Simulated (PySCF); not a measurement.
BrSi, charge +1, singlet, geometry from GFN2-xTB (a state made from the parent by changing its charge). Base run: PySCF with PBE/def2-SVP.

PySCF was given this input:
```python
from pyscf import gto, scf, dft

mol = gto.Mole()
mol.atom = '''
    Si   -0.00000000   -0.00000000   -1.52906762
    Br    0.00000000    0.00000000    0.61162705
'''
mol.basis = 'def2-svp'
mol.charge = 1
mol.verbose = 4
mol.build()

mf = dft.RKS(mol)
mf.xc = 'pbe'
mf.kernel()
```

Each row names what was changed in the base input (with any setting that the change needs).

```tsv
change	ΔE vs base (µEh)	grid points	electrons on the grid	outcome
base	0.0	39608	48.00000	converged
grids.level = 2	-3.0	25000	48.00000	converged
small_rho_cutoff = 0	0.0	39608	48.00000	converged
grids.atom_grid = (75, 302)	-3.4	26944	48.00000	converged
grids.radi_method = gauss_chebyshev	-0.6	38888	48.00000	converged
grids.level = 5	1.2	88288	48.00000	converged
grids.prune = dft.gen_grid.sg1_prune	-	-	-	input refused
grids.prune = off	0.0	73784	48.00000	converged
grids.becke_scheme = stratmann	2.0	39608	48.00000	converged
grids.atom_grid = (50, 194)	45.0	12528	48.00002	converged
grids.atom_grid = (30, 110)	-3815	4912	48.00048	converged
```

- grids.prune = dft.gen_grid.sg1_prune: ended with `IndexError: index 35 is out of bounds for axis 0 with size 19`
